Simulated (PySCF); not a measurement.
Several molecules and their computed UV-vis stick spectra, shuffled. Computed with TDDFT PBE0/def2-SVPD, vertical, gas phase, core orbitals frozen in the response (PySCF). Geometries: PBE0-D3(BJ)/def2-SVP; one conformer of each isolated species. Triplets are in the Tamm–Dancoff approximation. Atoms past krypton carry core potentials; spin–orbit coupling is left out.

A. `C#[C][AlH2-][NH3+]`
B. `C=C/C=N\C(=C)C#N`
C. `[O]=[Os](=[O])(=[O])=[O]`
D. `C=Nc1ccccn1`
E. `N#CC/C=C/CC#N`

Lowest singlet levels (six at most, fewer where fewer were computed) with oscillator strengths:

1. 7.08 eV (f 0.399); 7.30 eV (f 0.000); 7.42 eV (f 0.033); 7.48 eV (f 0.000); 7.54 eV (f 0.073); 7.65 eV (f 0.000); T1 4.31 eV
2. 4.19 eV (f 0.016); 4.51 eV (f 0.003); 4.95 eV (f 0.191); 5.21 eV (f 0.006); 5.52 eV (f 0.115); 5.80 eV (f 0.016); T1 3.36 eV
3. 5.48 eV (f 0.002); 5.99 eV (f 0.023); 6.13 eV (f 0.003); 6.37 eV (f 0.002); 6.54 eV (f 0.011); 6.61 eV (f 0.067); T1 4.81 eV
4. 4.25 eV (f 0.000 summed over 3 states); 4.71 eV (f 0.016 summed over 3 states); 4.90 eV (f 0.000 summed over 3 states) [of 10 roots; the last level is left out, as the window may have cut its degenerate partner]; T1 3.56 eV
5. 3.81 eV (f 0.064); 4.94 eV (f 0.387); 5.21 eV (f 0.176); 5.59 eV (f 0.007); 6.11 eV (f 0.068); 6.30 eV (f 0.014)

Problem. Match each spectrum to its molecule.

Solution. 1 = E, 2 = D, 3 = A, 4 = C, 5 = B.
- A: S1 at 5.48 eV, HOMO→LUMO (86%), HOMO→LUMO+1 (8%); Löwdin shares by element: HOMO carbon 49%, aluminium 19%, hydrogen 14% or more (atoms not listed hold the other 18%); LUMO aluminium 27%, hydrogen 26% or more, nitrogen 16% (atoms not listed hold the other 31%); HOMO -7.20 and LUMO -0.54 eV; point group Cs.
- B: S1 at 3.81 eV, HOMO→LUMO (62%), HOMO-1→LUMO (33%); Löwdin shares by element: HOMO carbon 46% or more, nitrogen 26% or more (atoms not listed hold the other 28%); LUMO carbon 53% or more, nitrogen 15% or more (atoms not listed hold the other 32%); HOMO -7.29 and LUMO -2.40 eV.
- C: S1 at 4.25 eV, HOMO-2/HOMO-1/HOMO→LUMO/LUMO+1 (≥85%); for S1 the Löwdin share of osmium is at most 4% in HOMO and 45% in LUMO; HOMO -10.73 and LUMO -4.47 eV; point group Td, 6 of its 9 listed states under f = 0.0005.
- D: S1 at 4.19 eV, HOMO-1→LUMO (45%), HOMO→LUMO (34%), HOMO-2→LUMO (18%); Löwdin shares by element: HOMO carbon 44% or more, nitrogen 18% or more (atoms not listed hold the other 39%); LUMO carbon 35% or more, nitrogen 27% (atoms not listed hold the other 38%); HOMO -7.24 and LUMO -1.68 eV.
- E: S1 at 7.08 eV, HOMO→LUMO (78%); Löwdin shares by element: HOMO carbon 81% or more (atoms not listed hold the other 19%); LUMO carbon 72% or more (atoms not listed hold the other 28%); HOMO -8.60 and LUMO -1.02 eV; point group Ci, 3 of its 6 listed states under f = 0.0005.
C and D have S1 within 0.07 eV of each other; their strongest listed levels stand at 4.71 eV (f 0.016) and 4.95 eV (f 0.191).

A slash joins orbitals within 0.01 eV of each other, whose weights are summed (≥ marks a lower bound).

Cost: 5 timed runs behind this (TDDFT PBE0/def2-SVPD; inputs of 5 to 14 atoms) took 11 s to 3.7 min of wall time each (median 46 s), on one thread (processor not recorded).
